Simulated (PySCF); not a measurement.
AlClF2H2S, neutral, multiplicity 1. Atoms are numbered in the order given.

```xyz
7

Al     0.5902     0.0813     0.1375
F      1.7601    -0.6747    -0.7654
F      0.6810    -0.0747     1.7946
Cl    -0.2664     1.8477    -0.6157
S     -1.3422    -1.4736    -0.1088
H     -1.3861    -1.6739     1.2293
H     -2.2511    -0.4720    -0.0721
```
Charge 0, spin multiplicity 1.

Coordinates come from a PBE0-D3(BJ)/def2-SVP optimisation. The structure was generated by enumeration; whether it is a known compound was not checked.

Method: B3LYP/def2-TZVP run with PySCF.

ESP charges are fitted to the potential on shells at 1.4 to 2.0 van der Waals radii. Atomic charges (e):

```json
[
 {"atom": "Al1", "Löwdin": "-0.79", "Mulliken": "0.73", "IAO": "1.28", "ESP fit": "0.92"},
 {"atom": "F2", "Löwdin": "-0.03", "Mulliken": "-0.35", "IAO": "-0.58", "ESP fit": "-0.41"},
 {"atom": "F3", "Löwdin": "-0.04", "Mulliken": "-0.36", "IAO": "-0.60", "ESP fit": "-0.44"},
 {"atom": "Cl4", "Löwdin": "0.27", "Mulliken": "-0.29", "IAO": "-0.40", "ESP fit": "-0.33"},
 {"atom": "S5", "Löwdin": "0.42", "Mulliken": "-0.13", "IAO": "0.02", "ESP fit": "-0.07"},
 {"atom": "H6", "Löwdin": "0.09", "Mulliken": "0.21", "IAO": "0.14", "ESP fit": "0.19"},
 {"atom": "H7", "Löwdin": "0.09", "Mulliken": "0.20", "IAO": "0.14", "ESP fit": "0.15"}
]
```
